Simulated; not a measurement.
Reactions of `C[NH][Ga]([NH2])[Cl]`.

Calculated with an electronic-structure code (gas phase, PBE0-D4/def2-TZVP geometries, no zero-point term in ΔE). CCSD(T)/CBS adds triple-zeta CCSD(T) − MP2 to the extrapolated MP2 energy (def2 sets, frozen cores). This one scheme is used for every species, atoms too. For atomizations the MP2-based limit and the directly extrapolated one differ by several kJ/mol either way, and by 10 to 25 for some Ge, Se and Sn compounds, so smaller differences from it don't rank the levels. Double bonds are as drawn, so ΔE can hold a change between cis and trans. DFT in def2-TZVPP. B3LYP here is the variant with VWN-RPA as its local correlation; programs differ in this. No spin–orbit coupling; open shells (•) take unrestricted orbitals. Spin–orbit coupling would lower the free atoms: a little for C, Cl; clearly for Ga. For Ga outer-core shells are correlated without core-valence functions, so the limit isn't a true one: a few kJ/mol of doubt a bond, and 10 to 20 or more in all where bonds break to atoms. Scalar relativity is left out up to krypton. Each species was taken in one conformer, which may not be the lowest.

```csv
reaction,B3LYP-D4 (kJ/mol),HF/CBS(def2) (kJ/mol),ωB97M-V (kJ/mol),CCSD/CBS(def2) (kJ/mol),CCSD(T)/CBS(def2) (kJ/mol)
`C[NH][Ga]([NH2])[Cl]` → C• + Cl• + Ga• + 6 H• + 2 N•,3736,2601,3751,3697,3757
`C[NH][Ga]([NH2])[Cl]` → `NC[NH][GaH][Cl]`,76,83,76,86,85
`C[NH][Ga]([NH2])[Cl]` + H₂S → `[NH2][Ga]([SH])[Cl]` + CH₃NH₂,-54,-57,-56,-51,-51
`C[NH][Ga]([NH2])[Cl]` + `N[SiH]([SiH3])O[SiH3]` → `[NH2][Ga]([Cl])[O][SiH3]` + `CN[SiH](N)[SiH3]`,29,28,27,31,30
`C[NH][Ga]([NH2])[Cl]` + H–F → `[NH2][Ga]([F])[Cl]` + CH₃NH₂,-48,-68,-50,-39,-36
`C[NH][Ga]([NH2])[Cl]` + `CC(N)O` → `[CH3][Ga]([NH2])[Cl]` + `CNC(N)O`,27,34,23,30,29
`C[NH][Ga]([NH2])[Cl]` + `F/C=C/C(F)F` → `C/C(F)=C/C(F)F` + `[NH2][Ga]([NH2])[Cl]`,-69,-69,-74,-72,-72
`C[NH][Ga]([NH2])[Cl]` + H₂S → `C[NH][Ga]([SH])[Cl]` + NH₃,-56,-49,-55,-51,-53
`C[NH][Ga]([NH2])[Cl]` + `[NH2][AlH][OH]` → `C[O][AlH][NH2]` + `[NH2][Ga]([NH2])[Cl]`,16,8,17,20,21
`C[NH][Ga]([NH2])[Cl]` + `O[SiH3]` → `[NH2][Ga]([Cl])[O][SiH3]` + CH₃NH₂,-38,-51,-37,-35,-34
```

Largest T1 diagnostic: 0.013, for Ga•.

Wall-clock times of runs on species here (2 to 15 atoms): PBE0-D4/def2-TZVPP single point (21 runs), 0.15 to 14 s each on 2 to 4 threads, plus one NVIDIA H100 GPU for 2 of the runs; B97M-V/def2-TZVPP single point (17 runs), 0.45 to 20 s each on 2 to 4 threads; PBE0-D4/def2-TZVP relaxation (21 runs), 0.6 s to 2.3 min each on 2 to 4 threads, plus one NVIDIA H100 GPU for 3 of the runs; PBE0-D4/def2-TZVP vibrational analysis (16 runs), 1.2 s to 6.8 min each on 2 to 4 threads, plus one NVIDIA H100 GPU for one of the runs. They ran on various AMD EPYC, Arm Neoverse and Intel Xeon processors (where recorded). Some hosts and some GPUs were shared, and the program was a development build.
